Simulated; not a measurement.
Reaction (redistribution): `OB[Si](F)([SiH3])Cl` + `[BH2][Zn][F]` → `[BH2][Zn][SiH3]` + `OB[Si](F)(F)Cl`

Computed with an electronic-structure code on PBE0-D4/def2-TZVP structures; ΔE is electronic, products minus reactants. CBS: MP2 limit from def2 TZ/QZ plus the TZ coupled-cluster correction, frozen cores. DFT in def2-TZVPP. B3LYP here is the variant with VWN-RPA as its local correlation; programs differ in this. Scalar relativity is left out up to krypton. Each species was taken in one conformer, which may not be the lowest.

`OB[Si](F)([SiH3])Cl`:

Cartesian coordinates in Å:
```
O 1.320 1.618 -0.851
B 1.633 0.746 0.127
Si 0.263 -0.686 0.558
F 0.231 -0.936 2.144
Si -1.936 -0.394 -0.201
Cl 0.989 -2.419 -0.308
H 2.014 2.255 -1.048
H 2.695 0.808 0.688
H -2.762 -1.571 0.177
H -1.919 -0.255 -1.681
H -2.528 0.833 0.395
```

`[BH2][Zn][F]`:

```xyz
5

B     0.032    0.914    0.046
Zn   -0.039   -1.116   -0.056
F    -0.101   -2.873   -0.144
H    -0.272    1.500    1.042
H     0.381    1.574   -0.888
```

`[BH2][Zn][SiH3]`:

Cartesian coordinates in Å:
```
B 1.453 2.022 0.580
Zn 0.264 0.370 0.104
Si -1.097 -1.525 -0.438
H 0.994 3.055 0.984
H 2.648 2.012 0.472
H -0.627 -2.774 0.233
H -2.523 -1.342 -0.032
H -1.112 -1.817 -1.903
```

`OB[Si](F)(F)Cl`:

Z-matrix (Å, degrees):
```
Si
B 1 2.018
F 1 1.584 2 114.2
F 1 1.587 2 111.2 3 120.2
Cl 1 2.040 2 110.0 3 -120.9
O 2 1.344 1 118.0 3 13.2
H 2 1.201 1 120.9 3 -168.4
H 6 0.962 2 114.2 1 178.2
```

```csv
species,B3LYP-D4 energy (Eh)
`OB[Si](F)([SiH3])Cl`,-1242.46155
`[BH2][Zn][F]`,-1905.39720
`[BH2][Zn][SiH3]`,-2096.79179
`OB[Si](F)(F)Cl`,-1051.09495
```

Question: Work out ΔE.

Answer: ΔE = (-2096.79179) + (-1051.09495) − (-1242.46155) − (-1905.39720) = -0.02799 Eh = -0.76 eV. CCSD(T)/CBS gives -0.79 eV.

Largest T1 diagnostic among the species: 0.016.

In def2-TZVPP, CCSD(T) changes the Hartree–Fock value by +0.10 eV (the triples alone add +0.02 eV) and MP2 by +0.12 eV. From PBE to PBE0 (25 % exact exchange), in def2-TZVPP and without D4, ΔE moves by −0.10 eV. The D4 term adds +0.05 eV with B3LYP and +0.03 eV with PBE0; it sums over pairs of atoms, weighted by their polarisabilities, and B3LYP, whose exchange is more repulsive, gets the larger term.

Wall times of runs on species here (5 to 11 atoms): PBE0-D4/def2-TZVPP single point (4 runs), 1.4 to 4.5 s each on 2 to 4 threads; B3LYP-D4/def2-TZVPP single point (4 runs), 2.1 to 7.5 s each on 2 to 4 threads; PBE0-D4/def2-TZVP relaxation (4 runs), 10 to 77 s each on 2 to 4 threads; PBE0-D4/def2-TZVP vibrational analysis (3 runs), 37 s to 1.9 min each on 2 to 4 threads; CCSD(T)/def2-TZVPP single point (2 runs), 2.5 to 5.8 min each on 4 threads. They ran on Arm Neoverse V1 or Arm Neoverse V2 (where recorded). Some hosts were shared, and the program was a development build.
